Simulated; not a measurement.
Consider the cleavage of the Si–In bond: `[SiH3][In]([Cl])[Cl]` + `CB1CN1` → `CB1CN1[SiH3]` + `[Cl][InH][Cl]`.

Gas-phase electronic energies from the program, PBE0-D4/def2-TZVP geometries. CBS: MP2 limit from def2 TZ/QZ plus the TZ coupled-cluster correction, frozen cores. Functionals use def2-TZVPP. B3LYP here is the variant with VWN-RPA as its local correlation; programs differ in this. Elements past krypton have def2 core potentials. For In outer-core shells are correlated without core-valence functions, which leaves a few kJ/mol of doubt a bond.

`[SiH3][In]([Cl])[Cl]`:

Cartesian coordinates in Å:
```
Si 0.227 -1.089 -0.616
In -0.221 1.106 0.609
Cl -2.094 1.510 1.931
Cl 1.171 2.970 0.581
H 0.559 -2.119 0.400
H 1.360 -0.904 -1.554
H -1.002 -1.475 -1.351
```

`CB1CN1`:

```xyz
10

C     0.223   -0.497    1.505
B     0.010   -0.082    0.028
C    -0.202    0.969   -1.112
N    -0.127   -0.491   -1.248
H     1.127   -0.024    1.903
H    -0.605   -0.134    2.122
H     0.309   -1.576    1.641
H    -1.174    1.427   -1.295
H     0.629    1.540   -1.527
H    -0.191   -1.130   -2.017
```

`CB1CN1[SiH3]`:

```xyz
13

C     2.072   -0.641    0.598
B     0.828    0.179    0.185
C     0.087    1.485   -0.160
N    -0.497    0.103   -0.138
Si   -2.053   -0.546   -0.448
H     2.880   -0.489   -0.125
H     2.457   -0.283    1.558
H     1.876   -1.711    0.680
H    -0.283    2.161    0.610
H     0.158    1.947   -1.144
H    -2.003   -2.018   -0.256
H    -2.471   -0.235   -1.840
H    -3.051    0.048    0.481
```

`[Cl][InH][Cl]`:

```xyz
4

Cl    0.574    2.117   -0.069
In    0.153   -0.156   -0.050
Cl   -2.031   -0.623    0.550
H     1.305   -1.338   -0.431
```

Is it downhill or uphill in electronic energy at CCSD(T)/CBS, and by how much? (Best estimate.)

The program gave: Downhill: ΔE = -27.5 kJ/mol.

What do these levels give: PBE-D4, PBE0-D4, B3LYP-D4, ωB97X-V, B3LYP, CCSD/def2-TZVPP, CCSD(T)/def2-TZVPP, HF/def2-QZVPP, SCS-MP2/def2-QZVPP, HF/CBS(def2), MP2/CBS(def2), CCSD/CBS(def2)? (Estimate.)

The program gave: PBE-D4 -11.6, PBE0-D4 -17.5, B3LYP-D4 -27.0, ωB97X-V -29.4, B3LYP -23.3, CCSD/def2-TZVPP -31.5, CCSD(T)/def2-TZVPP -30.2, HF/def2-QZVPP -48.7, SCS-MP2/def2-QZVPP -34.7, HF/CBS(def2) -48.9, MP2/CBS(def2) -29.0, CCSD/CBS(def2) -28.8 kJ/mol.

Largest T1 diagnostic among the species: 0.013.

The D4 term adds −3.7 kJ/mol with B3LYP and −2.0 kJ/mol with PBE0; it sums over pairs of atoms, weighted by their polarisabilities, and B3LYP, whose exchange is more repulsive, gets the larger term. From PBE to PBE0 (25 % exact exchange), in def2-TZVPP and without D4, ΔE moves by −6.4 kJ/mol.

Wall times of runs on species here (4 to 13 atoms): PBE-D4/def2-TZVPP single point (4 runs), 1.5 to 2.8 s each; PBE0-D4/def2-TZVPP single point (4 runs), 1.6 to 3.2 s each; wB97X-V/def2-TZVPP single point (4 runs), 4 to 8.5 s each; MP2/def2-QZVPP single point (4 runs), 6 to 26 s each; CCSD(T)/def2-TZVPP single point (4 runs), 15 s to 1.7 min each; PBE0-D4/def2-TZVP vibrational analysis (3 runs), 38 s to 2 min each. They ran on 2 to 4 threads of Arm Neoverse V1 or Intel Xeon at 2.6 GHz (where recorded). Some hosts were shared with other jobs. The program was a development build.
